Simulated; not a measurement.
The numbers below are computed, except where a source is named.
Removal energies from the plutonium ion Pu5+, [Rn] 5f3, by Delta-SCF beside the eigenvalue of the level emptied. Code: a radial shooting solver on a logarithmic mesh with Libxc functionals. Model: scalar-relativistic Kohn-Sham, LDA (Slater exchange, Perdew-Wang correlation), spin-polarised, spherical densities, finite nucleus; Fermi nuclear charge, rms radius of each element as measured or else 0.836 A^(1/3) + 0.57 fm. Open shells are filled with parallel spins first.

| removed from | final configuration | Delta-SCF (eV) | -eigenvalue (eV) |
|---|---|---|---|
| 5f | [Rn] 5f2 | 68.739 | 60.279 |
| 6p | [Hg] 5f3 6p5 | 80.855 | 74.425 |
| 6s | [Xe] 4f14 5d10 5f3 6s1 6p6 | 111.57 | 104.22 |
| 5d | [Xe] 4f14 5d9 5f3 6s2 6p6 | 176.63 | 166.49 |

Cost: 5 timed runs behind this took 0.23 to 0.24 s of wall time each (median 0.23 s), on one thread (processor not recorded).
